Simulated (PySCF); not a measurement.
**Md⁸⁵⁺: ionisation energy**

Md⁸⁵⁺ [Ne] 3s2 3p4 [3p1/2^2 3p3/2^2, M_J = 2] → Md⁸⁶⁺ [Ne] 3s2 3p3 [3p1/2^2 3p3/2^1, M_J = 3/2], as a difference of total energies. Computed with PySCF 2.14 in an even-tempered Gaussian basis (17 s from 37 bohr⁻², ratio 2.4; 15 p from 48 bohr⁻², ratio 2.4; 4 d from 160 bohr⁻², ratio 2.6; 4 f from 250 bohr⁻², ratio 2.6), with the two-component X2C-1e Hamiltonian. Correlated levels: 1s2 frozen; the 50 highest virtual spinors dropped. "Screened" scales the spin-orbit matrix elements by Boettger's factors to mimic the two-electron term; Breit and QED terms are absent.

```csv
method,ionisation energy (eV)
GHF (spin-free),12920.8
GMP2 (spin-free),12922.4
GHF (screened spin-orbit),12513.9
GMP2 (screened spin-orbit),12514.8
```

Breit and QED terms and the two-electron picture change are absent.

The spin-free rows relax to the high-spin LS determinant and lack the spin-orbit shift.

The labels give the starting determinants; with spin-orbit coupling the two ends relaxed to ⟨J²⟩ = 6.00, ⟨L²⟩ = 3.47, ⟨S²⟩ = 1.50 and ⟨J²⟩ = 3.75, ⟨L²⟩ = 2.75, ⟨S²⟩ = 1.55.

For comparison: 12500 ± 220 eV (theoretical estimate listed by NIST; NIST Atomic Spectra Database, ionization energies).
